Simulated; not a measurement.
Reactions of `C=[C](F)[AlH][OH]`.

Isolated molecules relaxed with PBE0-D4/def2-TZVP; ΔE leaves out vibrations. CCSD(T)/CBS adds triple-zeta CCSD(T) − MP2 to the extrapolated MP2 energy (def2 sets, frozen cores). This one scheme is used for every species, atoms too. Open shells (•) are unrestricted, without spin–orbit coupling. Spin–orbit coupling would lower the free atoms: a little for Al, C, F, O. Each species was taken in one conformer, which may not be the lowest.

Q: Order these by ΔE at CCSD(T)/CBS, lowest first. (Best estimate.)
A. `C=[C](F)[AlH][OH]` + H₂S → `[OH][AlH][SH]` + `C=CF`
B. `C=[C](F)[AlH][OH]` + H₂S → `C=[C](S)[AlH][OH]` + H–F
C. `C=[C](F)[AlH][OH]` + NH₃ → `[NH2][AlH][OH]` + `C=CF`
D. `C=[C](F)[AlH][OH]` + `C[SiH2]O` → `C=C(F)O[SiH2]C` + `[OH][AlH2]`
E. `C=[C](F)[AlH][OH]` + `CC` → `C[CH2][AlH][OH]` + `C=CF`
F. `C=[C](F)[AlH][OH]` + `N[SiH3]` → `C=C(F)N[SiH3]` + `[OH][AlH2]`
G. `C=[C](F)[AlH][OH]` → Al• + 2 C• + F• + 4 H• + O•
H. `C=[C](F)[AlH][OH]` + `N[SiH3]` → `[OH][AlH][NH][SiH3]` + `C=CF`

A: A (-109.6 kJ/mol), H (-98.7 kJ/mol), C (-86.7 kJ/mol), B (-48.1 kJ/mol), E (+21.3 kJ/mol), F (+33.1 kJ/mol), D (+50.0 kJ/mol), G (+3464.9 kJ/mol).

Largest T1 diagnostic: 0.018, for Al•.

Wall times of runs on species here: PBE0-D4/def2-TZVP vibrational analysis (15 runs), 1.2 s to 2.8 min each. They ran on 2 to 4 threads of various AMD EPYC, Arm Neoverse and Intel Xeon processors (where recorded). Some shared hosts; development build.
